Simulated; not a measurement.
Stretching the Cd1–H2 bond in CdH2 (SMILES [CdH2]) (multiplicity 1 held, fragments rigid). Energies count from the point at 1.681 Å.
Geometry at that point (charge 0, multiplicity 1):
```xyz
3

Cd     0.000     0.000     0.000
H      0.000     0.000     1.681
H      0.000     0.000    -1.681
```

| level | energy at R = 5.380 Å (eV) | cost |
|---|---|---|
| R-HF/def2-SVP | 5.964 | - |
| U-HF/def2-SVP | 2.310 | - |
| U-MP2/def2-SVP | 2.960 | - |
| R-SCS-MP2/def2-SVP | 4.259 | - |
| U-SCS-MP2/def2-SVP | 3.041 | - |
| R-CCSD/def2-SVP | 3.406 | - |
| U-CCSD/def2-SVP | 3.052 | - |
| U-CCSD(T)/def2-SVP | 3.070 | - |
| R-CCSDT/def2-SVP | 3.074 | - |
| CASSCF(2,2)/def2-SVP | 2.784 | - |
| SC-NEVPT2 on CASSCF(2,2)/def2-SVP | 3.011 | ×1 |
| FIC-NEVPT4(SD) on CASSCF(2,2)/def2-SVP | 3.078 | ×1 |
| FIC-MRCISD on CASSCF(2,2)/def2-SVP | 3.081 | - |
| FIC-MRCISD+Q on CASSCF(2,2)/def2-SVP | 3.097 | ×1 |

The rows run from 2.310 (U-HF/def2-SVP) to 5.964 eV (R-HF/def2-SVP). In def2-SVP the value moves U-HF 2.310, U-MP2 2.960, U-CCSD 3.052, U-CCSD(T) 3.070, a shift of 0.760 from U-HF to U-CCSD(T). R-CCSD ends too high (3.406 eV, against 3.074 from R-CCSDT and 3.097 from FIC-MRCISD+Q), which is a failure of the method on a closed-shell reference at a broken bond and not the bond's true energy.

Restricted levels (R-, RO-) in cc, def2 and unpolarised 6-31G sets keep to the state of the molecule at rest. U- levels take the lowest unrestricted solution at each point, which mixes spins at long bonds. Active spaces are followed from a long bond inwards. Levels need not reach the same state.

Cores are frozen in the correlated methods.

Doubts at one or more of the structures used: a restricted determinant that unrestricted orbitals would lower (R-HF/def2-SVP, R-SCS-MP2/def2-SVP, R-CCSD/def2-SVP, R-CCSDT/def2-SVP); a spin-contaminated determinant (U-HF/def2-SVP, U-MP2/def2-SVP, U-SCS-MP2/def2-SVP, U-CCSD/def2-SVP, U-CCSD(T)/def2-SVP); other coupled-cluster roots lie near (R-CCSD/def2-SVP, R-CCSDT/def2-SVP); T1 above 0.05 (R-CCSD/def2-SVP, R-CCSDT/def2-SVP).

Programs: an electronic-structure code (Gaussian basis) for Hartree–Fock, density functionals and correlated methods.  In def2 rows elements past Kr take small-core potentials, without spin–orbit coupling.

Costs are rough ratios of core time to FIC-MRCISD+Q on CASSCF(2,2)/def2-SVP (about 1.0 s over the structures, on one shared machine); a dash marks a level with no comparable run of its own.

The program is a code for electronic structure.
